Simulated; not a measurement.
Values are calculated unless marked as measured or tabulated.
Task: Neutral fermium: order these configurations by energy. Level of theory: scalar-relativistic Kohn-Sham, r2SCAN, spin-polarised, spherical densities, finite nucleus; meta-GGA in the generalised Kohn-Sham scheme; Fermi nuclear charge, rms radius of each element as measured or else 0.836 A^(1/3) + 0.57 fm (a radial shooting solver on a logarithmic mesh with Libxc functionals). Open shells are filled with parallel spins first. [Rn] 5f11 6d1 7s2; [Rn] 5f11 7s2 7p1; [Rn] 5f12 6d1 7s1; [Rn] 5f12 7s1 7p1; [Rn] 5f12 7s2.

Result: From the lowest, in eV above it: [Rn] 5f12 7s2 0.000; [Rn] 5f12 7s1 7p1 2.625; [Rn] 5f12 6d1 7s1 2.858; [Rn] 5f11 6d1 7s2 5.333; [Rn] 5f11 7s2 7p1 6.305.

Run times: 5 timed runs behind this took 0.25 to 2.8 s of wall time each (median 0.28 s), on one thread (processor not recorded).
